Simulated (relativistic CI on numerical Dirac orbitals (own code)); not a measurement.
Radial Dirac CI calculation of Pt45+.

Command:

```sh
python run_levels.py task.json out
```

Input:

```
atom Pt  Z=78  charge=45  electrons=33
nucleus A=195  rms_radius_fm=5.4270
hamiltonian dirac-coulomb  breit=on  qed=on  c_scale=1
orbitals kli  potential=per-configuration
slater_scale 1
correlation none
mixing on
grid step=0.0125 r_max=3.2
scf mixing=0.4 start=green max_iterations=20 tolerance=2e-08 node_fill=0.05
configurations
  [Ar] 3d10 4s2 4p3
  [Ar] 3d10 4s 4p4
  [Ar] 3d10 4s2 4p2 4d
end
```

Output:

```
SCF 1: [Ar] 3d10 4s2 4p3
 iter      energy (Ha)   residual   last orbital (Ha)
    1    -16858.940932   7.29e+00   -124.94195
    2    -16989.943812   4.12e+00   -106.79864
    3    -17048.904204   2.14e-01    -86.86436
    4    -17049.119415   1.42e-01    -86.98479
    5    -17049.197283   1.21e-03    -86.41220
    6    -17049.197296   2.06e-04    -86.41543
    7    -17049.197289   1.23e-05    -86.41495
    8    -17049.197288   3.23e-07    -86.41498
    9    -17049.197288   2.43e-07    -86.41498
   10    -17049.197288   4.73e-10    -86.41498
SCF 2: [Ar] 3d10 4s 4p4
 iter      energy (Ha)   residual   last orbital (Ha)
    1    -16850.561462   7.30e+00   -124.94195
    2    -16982.306839   4.12e+00   -106.71766
    3    -17041.497505   2.14e-01    -86.71878
    4    -17041.714725   1.40e-01    -86.84735
    5    -17041.790526   1.23e-03    -86.27098
    6    -17041.790537   2.08e-04    -86.27446
    7    -17041.790532   1.06e-05    -86.27395
    8    -17041.790531   3.32e-07    -86.27399
    9    -17041.790531   2.42e-07    -86.27399
   10    -17041.790531   3.10e-10    -86.27399
SCF 3: [Ar] 3d10 4s2 4p2 4d
 iter      energy (Ha)   residual   last orbital (Ha)
    1    -16848.748218   7.30e+00   -119.92370
    2    -16980.947218   4.12e+00   -100.38221
    3    -17040.291840   2.18e-01    -79.41213
    4    -17040.522823   1.41e-01    -79.60555
    5    -17040.598928   1.51e-03    -79.00047
    6    -17040.598927   1.98e-04    -79.00549
    7    -17040.598927   1.16e-05    -79.00502
    8    -17040.598926   9.56e-08    -79.00506
    9    -17040.598926   2.77e-07    -79.00506
   10    -17040.598926   2.40e-10    -79.00506
orbital energies (Ha): 3s -198.7079  3p1/2 -189.6257  3p3/2 -175.1073  3d3/2 -160.3774  3d5/2 -157.2090  4s -95.1045  4p1/2 -91.1720  4p3/2 -86.4150
configuration averages (Ha): Dirac-Coulomb, Breit, QED
  4s2 4p3                     -17049.197288   19.999948   14.168531
  4s 4p4                      -17041.790531   20.014278   14.112550
  4s2 4p2 4d                  -17040.598926   19.948014   14.160175
levels: no., configuration, term, J, E (cm-1), weight
   1 4s2 4p3                2P*  3/2              0.0  0.47
   2 4s2 4p3                4S*  3/2         965139.3  0.55
   3 4s2 4p3                2D*  5/2        1017262.7  1.00
   4 4s2 4p3                2P*  1/2        1081607.4  1.00
   5 4s2 4p2 4d             2D   3/2        1353190.3  0.39
   6 4s2 4p2 4d             2D   5/2        1619541.1  0.28
   7 4s 4p4                 4P   5/2        1844459.7  0.64
   8 4s 4p4                 2S   1/2        1971446.2  0.58
   9 4s 4p4                 2P   3/2        1991983.5  0.39
  10 4s2 4p3                2P*  3/2        2058657.1  0.52
  11 4s2 4p2 4d             2F   5/2        2313226.3  0.47
  12 4s2 4p2 4d             4F   3/2        2318156.3  0.37
  13 4s2 4p2 4d             4D   1/2        2318682.8  0.81
  14 4s2 4p2 4d             2G   7/2        2363363.7  0.49
lowest total energy -17019.667623 Ha
end: converged
```

Against the reference input this run has: iteration limit 20. The reference run ends at -17019.667623 Ha with Breit and QED terms. The change (iteration limit 20) leaves the energy and the levels as they were.
